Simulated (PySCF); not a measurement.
Screening by computed properties: pick the candidate that meets the target.

All species are isolated and taken at one optimised geometry, non-relativistic unless stated. Electronic properties by PySCF.

The conformers computed, where there is a choice (atom-mapped SMILES and torsion angles):
- `[CH3:1][CH2:2][B:3]([CH3:4])[OH:5]`: C1–C2–B3–C4 -70°, H–O5–B3–C2 -179°
- `[CH3:1][BH:2][O:3][CH2:4][CH3:5]`: C1–B2–O3–C4 178°, B2–O3–C4–C5 -112°
- `[OH:1][B:2]([OH:3])[CH2:4][SH:5]`: O1–B2–C4–S5 -75°, H–O1–B2–O3 -2°, H–O3–B2–O1 3°, H–S5–C4–B2 59°

The conformers of `CCN1C[C@@H](OC)C=N1` aren't listed.

Question: Wanted: HOMO energy below -9.7 eV (CAM-B3LYP/def2-SVPD) and dipole moment above 0.3 D (CAM-B3LYP/def2-SVPD), at PBE0-D3(BJ)/def2-SVP geometries. Which candidate meets both?
A. `CC1=CC=C[SiH2]1`
B. `CBOCC`
C. `F[Si](F)(F)F`
D. `CCB(C)O`

Answer: B. Computed values:
| species | HOMO energy | dipole moment |
| --- | --- | --- |
| F[Si](F)(F)F | -14.55 eV | 0.00 D |
| CBOCC | -9.79 eV | 1.18 D |
| CCB(C)O | -9.54 eV | 1.43 D |
| CC1=CC=C[SiH2]1 | -7.74 eV | 0.61 D |

Question: Wanted: HOMO–LUMO gap between 8 eV and 9 eV (CAM-B3LYP/def2-SVPD) and lowest singlet excitation below 6.4 eV (TDDFT CAM-B3LYP/def2-SVPD), at PBE0-D3(BJ)/def2-SVP geometries. Which candidate meets both?
A. `C#C[C@H]1CC[SiH2]1`
B. `CC1=CC=C[SiH2]1`
C. `CBOCC`
D. `C[SiH]1C=CC=C1`
E. `CCN1C[C@@H](OC)C=N1`
F. `F[Si](F)(F)F`
G. `B(O)(C)CC`

Answer: E. Computed values:
```
            species  HOMO–LUMO gap  lowest singlet excitation
    CC1=CC=C[SiH2]1        7.46 eV                    4.34 eV
     C[SiH]1C=CC=C1        7.59 eV                    4.47 eV
CCN1C[C@@H](OC)C=N1        8.30 eV                    5.20 eV
 C#C[C@H]1CC[SiH2]1        9.32 eV                    6.09 eV
          B(O)(C)CC       10.25 eV                    6.93 eV
              CBOCC       10.96 eV                    6.72 eV
       F[Si](F)(F)F       14.72 eV                   10.92 eV
```

Question: Wanted: smallest rotational constant between 2.1 GHz and 2.4 GHz (PBE0-D3(BJ)/def2-SVP) and electronic spatial extent ⟨r²⟩ about the centre of nuclear charge below 660 bohr² (CAM-B3LYP/def2-SVPD), at PBE0-D3(BJ)/def2-SVP geometries. Which candidate meets both?
A. `C#C[C@H]1CC[SiH2]1`
B. `CBOCC`
C. `OB(CC)C`
D. `CC1=CC=C[SiH2]1`
E. `C[SiH]1C=CC=C1`
F. `OB(O)CS`

Answer: B. Computed values:
```csv
species,smallest rotational constant,electronic spatial extent ⟨r²⟩ about the centre of nuclear charge
C#C[C@H]1CC[SiH2]1,1.595 GHz,788 bohr²
CC1=CC=C[SiH2]1,1.809 GHz,714 bohr²
C[SiH]1C=CC=C1,1.953 GHz,702 bohr²
OB(O)CS,2.018 GHz,607 bohr²
CBOCC,2.172 GHz,621 bohr²
OB(CC)C,2.613 GHz,534 bohr²
```

Question: Wanted: lowest triplet excitation (Tamm–Dancoff) below 3 eV (TDA CAM-B3LYP/def2-SVPD) and vertical ionisation energy below 9.1 eV (ΔSCF CAM-B3LYP/def2-SVPD), at PBE0-D3(BJ)/def2-SVP geometries. Which candidate meets both?
A. `CCB(C)O`
B. `OB(O)CS`
C. `C1[C@H](C#C)[SiH2]C1`
D. `CBOCC`
E. `CC1=CC=C[SiH2]1`
F. `CCN1C[C@@H](OC)C=N1`

Answer: E. Computed values:
| species | lowest triplet excitation (Tamm–Dancoff) | vertical ionisation energy |
| --- | --- | --- |
| CC1=CC=C[SiH2]1 | 2.62 eV | 8.41 eV |
| CCN1C[C@@H](OC)C=N1 | 3.36 eV | 7.83 eV |
| OB(O)CS | 4.86 eV | 9.03 eV |
| C1[C@H](C#C)[SiH2]C1 | 5.17 eV | 9.14 eV |
| CBOCC | 6.21 eV | 10.73 eV |
| CCB(C)O | 6.45 eV | 10.41 eV |

Wall time of the runs: PBE0-D3(BJ)/def2-SVP geometry optimisation (6 runs, 10 to 14 atoms), 21 to 85 s each; TDDFT CAM-B3LYP/def2-SVPD (8 runs, 5 to 21 atoms), 28 s to 5.2 min each. They ran on one thread of various Arm Neoverse processors (where recorded). This isn't a like-for-like benchmark. Some hosts were shared with other jobs.
